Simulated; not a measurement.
Species: C2H10O2Si2, net charge 0, singlet state. SMILES: C[Si](C)(O)O[SiH3]
Coordinates optimised at B3LYP-D3(BJ)/def2-TZVP:
```
Si
O 1 1.6466
Si 2 1.6356 1 143.74
O 1 1.6534 2 110.01 3 -53.84
H 4 0.9601 1 118.47 2 -65.04
H 3 1.4794 2 108.49 1 -160.54
H 3 1.4820 6 109.15 2 120.29
H 3 1.4830 6 109.23 7 118.85
C 1 1.8568 2 110.04 3 61.86
H 9 1.0916 1 111.01 2 179.58
H 9 1.0918 10 107.86 1 -121.45
H 9 1.0919 10 108.16 11 -116.64
C 1 1.8611 2 106.40 3 -174.72
H 13 1.0918 1 111.12 2 179.64
H 13 1.0921 14 108.15 1 -121.78
H 13 1.0926 14 108.08 15 -116.08
```

Quantity: atomisation energy (electronic, to ground-state atoms); the coupled-cluster value holds the core correlation from cc-pwCVTZ, in kJ/mol. Cores are frozen in the correlated levels unless marked. Open shells are spin-unrestricted. Spin-orbit coupling is left out. No relativistic terms. CBS(X,Y): correlation extrapolated as X^-3; Hartree-Fock from the larger set.

Level to compare with: CCSD(T)/CBS(cc-pV(T+d)Z,cc-pV(Q+d)Z) plus the core term, 6119.1 kJ/mol. It is a level with limits of its own, and the differences hold the functionals' basis error too.

Task: Rank these functionals by how close they come to CCSD(T)/CBS(cc-pV(T+d)Z,cc-pV(Q+d)Z), closest first: wB97X-V/def2-TZVPD; B97M-V/def2-TZVPD; HSE06/def2-TZVPD; BLYP/def2-TZVPD.

Result: wB97X-V/def2-TZVPD (range-separated hybrid with VV10, 6093.5 kJ/mol, difference -25.6), B97M-V/def2-TZVPD (meta-GGA with VV10, 6080.0 kJ/mol, difference -39.1), HSE06/def2-TZVPD (screened hybrid, 6003.7 kJ/mol, difference -115.4), BLYP/def2-TZVPD (GGA, 5948.6 kJ/mol, difference -170.5)
